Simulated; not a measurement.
# Ligand exchange: CH9NSi2 + C2H8GaN → Si2N2H8 + C3H9Ga

Species: CH9NSi2 `CN([SiH3])[SiH3]`, singlet; C2H8GaN `C[CH2][GaH][NH2]`, singlet; Si2N2H8 `NN([SiH3])[SiH3]`, singlet; C3H9Ga `C[CH2][GaH][CH3]`, singlet. The partners trade CH3 for NH2: N–CH3 and Ga–NH2 bonds give way to N–NH2 and Ga–CH3.

Shapes, held fixed at every level: PBE0-D4/def2-TZVP. Flexible molecules stand in one conformer, not always the lowest. Programs: an electronic-structure code. The zero-point and thermal change to 298 K, harmonic and unscaled (PBE0-D4/def2-TZVP), is -3.5 kJ/mol.

| level | kind | ΔH(298 K) (kJ/mol) | less CCSD(T)/def2-TZVPP |
| --- | --- | --- | --- |
| SPW92/def2-TZVPP | LDA | +154.1 | -7.3 |
| r2SCAN-D4/def2-TZVPP | meta-GGA | +158.1 | -3.3 |
| BHLYP-D4/def2-TZVPP | global hybrid | +161.4 | 0.0 |
| PBE0-D4/def2-TZVPP | global hybrid | +152.6 | -8.8 |
| r2SCAN0-D4/def2-TZVPP | global hybrid | +159.8 | -1.6 |
| B2PLYP/def2-TZVPP | double hybrid | +159.9 | -1.5 |
| CCSD/def2-SVP | coupled cluster or CI | +159.9 | -1.5 |
| CCSD(T)/def2-TZVPP | coupled cluster or CI | +161.4 | 0.0 |

The highest level, CCSD(T)/def2-TZVPP, gives ΔH(298 K) = +161.4 kJ/mol; the levels span +152.6 to +161.4. The column of differences is taken from that level and isn't an error. No measured value is set beside it here. Relativity is left out for Ga unless named. Correlated rows may include outer-core shells of Ga, which these sets cover unevenly.

Time and hardware: 36 timed runs behind this (inputs of 12 to 13 atoms) needed 0.85 s to 3.2 min of wall time each (median 4.3 s), on 4 threads of various Arm Neoverse and Intel Xeon processors (where recorded). Some hosts were shared with other jobs. The program was a development build.
